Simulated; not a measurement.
All-electron atom: the americium ion Am52+ in [Kr] 4d7 (the NIST ground configuration). Calculated with a radial shooting solver on a logarithmic mesh with Libxc functionals: scalar-relativistic Kohn-Sham, LB94 model potential, spin-polarised, spherical densities, finite nucleus; open shells are filled with parallel spins first (spin-orbit coupling, left out, can overturn this in heavy ions); Fermi nuclear charge, rms radius 5.9048 fm.

Normalised radial functions P(r) = r R(r), r in bohr:

r	4s down	4p down	4d down
0.0007593	0.2977	0.0091	0.0000
0.0009576	0.3440	0.0131	0.0001
0.001217	0.3966	0.0191	0.0001
0.001547	0.4527	0.0280	0.0003
0.001967	0.5103	0.0408	0.0005
0.002501	0.5659	0.0593	0.0009
0.003154	0.6123	0.0849	0.0017
0.004009	0.6449	0.1222	0.0031
0.005097	0.6505	0.1745	0.0058
0.006479	0.6149	0.2462	0.0109
0.008171	0.5261	0.3379	0.0197
0.01039	0.3630	0.4583	0.0360
0.01321	0.1194	0.6023	0.0649
0.01679	-0.1958	0.7575	0.1146
0.02134	-0.5440	0.8953	0.1971
0.02691	-0.8365	0.9646	0.3218
0.03421	-0.9762	0.9012	0.5106
0.04349	-0.8195	0.6270	0.7619
0.05529	-0.2965	0.1091	1.0470
0.06973	0.4660	-0.5503	1.2779
0.08864	1.1932	-1.1610	1.3302
0.1127	1.3717	-1.3328	1.0239
0.1433	0.6659	-0.7695	0.2671
0.1821	-0.7076	0.4367	-0.7997
0.2297	-1.9069	1.6359	-1.7241
0.292	-2.2409	2.1727	-2.0940
0.3712	-1.6230	1.7668	-1.7189
0.4718	-0.7434	0.9233	-0.9580
0.595	-0.2140	0.3091	-0.3561
0.7564	-0.0320	0.0559	-0.0749
0.9616	-0.0022	0.0049	-0.0080

4s down: eigenvalue -3923.4 eV, 3 radial nodes at r = 0.0145, 0.0608, 0.162 bohr, <r> = 0.284 bohr, 90 % of the charge inside 0.403 bohr. 4p down: eigenvalue -3501.5 eV, 2 radial nodes at r = 0.0576, 0.168 bohr, <r> = 0.300 bohr, 90 % of the charge inside 0.429 bohr. 4d down: eigenvalue -3126.0 eV, 1 radial node at r = 0.153 bohr, <r> = 0.299 bohr, 90 % of the charge inside 0.436 bohr.

Cost: the calculation behind this took 0.23 s of wall time on one thread (processor not recorded).
